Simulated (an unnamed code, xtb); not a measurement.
## Relative energy of two structures of CH7Al2N

Structure a: a singlet given by its coordinates. Structure b: `[CH3][AlH][NH][AlH2]`, a singlet. Both are isolated molecules in the gas phase, relaxed with r2SCAN-D4/def2-SVP; the shapes shown needn't be the lowest conformers.

a (Å):

```xyz
11

C     0.2311    0.6912   -1.1651
Al   -1.3538   -0.4766   -0.6278
Al    0.3853    1.1135    0.6862
N    -0.4933   -0.4771    1.2777
H     0.5829    2.2946    1.7254
H     0.0783   -1.3232    1.3602
H     0.9991   -0.0220   -1.5262
H    -1.0949   -0.4686    2.1046
H    -1.3549   -1.9964   -1.1258
H    -2.7326    0.3104   -0.3782
H     0.1628    1.5069   -1.9018
```

Close contacts (Å): C1–Al2 2.04, C1–Al3 1.91, Al2–Al3 2.70, Al2–N4 2.09, Al3–N4 1.91, C1–H7 1.11, C1–H11 1.10, Al2–H9 1.60, Al2–H10 1.61, Al3–H5 1.59, N4–H6 1.02, N4–H8 1.02.

b (Å):

| atom | x (Å) | y (Å) | z (Å) |
| --- | --- | --- | --- |
| C | -2.1727 | 2.4229 | -0.9411 |
| Al | -1.1889 | 1.8946 | 0.6619 |
| Al | 0.7584 | -0.3355 | 2.0334 |
| N | -0.2246 | 0.3729 | 0.7086 |
| H | -1.8383 | 3.4114 | -1.3035 |
| H | -2.0748 | 1.7144 | -1.7800 |
| H | -3.2507 | 2.5325 | -0.7261 |
| H | -1.1895 | 2.7688 | 1.9890 |
| H | -0.2377 | -0.1759 | -0.1545 |
| H | 0.8397 | 0.4454 | 3.4113 |
| H | 1.5069 | -1.7138 | 1.7736 |

Quicker runs give these differences E(b) − E(a): GFN2-xTB −20.9 kcal/mol; HF/STO-3G −7.4 kcal/mol (at GFN2-xTB geometries); r2SCAN-D4/def2-SVP//GFN2-xTB −3.3 kcal/mol.

**Question.** Estimate E(b) − E(a) at the level CCSD(T)/def2-SVP + ΔMP2/def2-TZVPP.

**Answer.** Calculated at CCSD(T)/def2-SVP + ΔMP2/def2-TZVPP: E(b) − E(a) = −12.0 kcal/mol, so structure b lies lower.

Level by level:

```
                             level            geometry  E(b) − E(a) (kcal/mol)  departure from the last row (kcal/mol)  job, with rough time for the two
                          GFN2-xTB            GFN2-xTB                     −20.9                                    −8.8                      optimisation
                         HF/STO-3G            GFN2-xTB                      −7.4                                    +4.6              single point, 0.22 s
      r2SCAN-D4/def2-SVP//GFN2-xTB            GFN2-xTB                      −3.3                                    +8.8               single point, 3.2 s
                r2SCAN-D4/def2-SVP  r2SCAN-D4/def2-SVP                      −8.6                                    +3.4                optimisation, 81 s
                       HF/def2-SVP  r2SCAN-D4/def2-SVP                     −15.8                                    −3.8           part of the CCSD(T) run
                      MP2/def2-SVP  r2SCAN-D4/def2-SVP                     −11.3                                    +0.8           part of the CCSD(T) run
                  CCSD(T)/def2-SVP  r2SCAN-D4/def2-SVP                     −11.2                                    +0.9                      single point
CCSD(T)/def2-SVP + ΔMP2/def2-TZVPP  r2SCAN-D4/def2-SVP                     −12.0                                                        single point, 13 s
```

The levels shown agree on the order. The largest departure from CCSD(T)/def2-SVP + ΔMP2/def2-TZVPP is that of GFN2-xTB, 8.8 kcal/mol. The last row adds to CCSD(T) the change of the MP2 difference between the two basis sets, here −0.9 kcal/mol.

With harmonic frequencies from r2SCAN-D4/def2-SVP (ideal gas, rigid rotor, one conformer each, 298.15 K, 1 atm): the zero-point term adds −0.6 kcal/mol; ΔH is −12.0 and ΔG −14.3 kcal/mol.

The correlated steps freeze 12 core orbitals. Mirror images aren't counted in ΔG. Programs: unnamed code, xtb 6.7.1; the last row on 2 threads of Arm Neoverse V2 on a shared host.
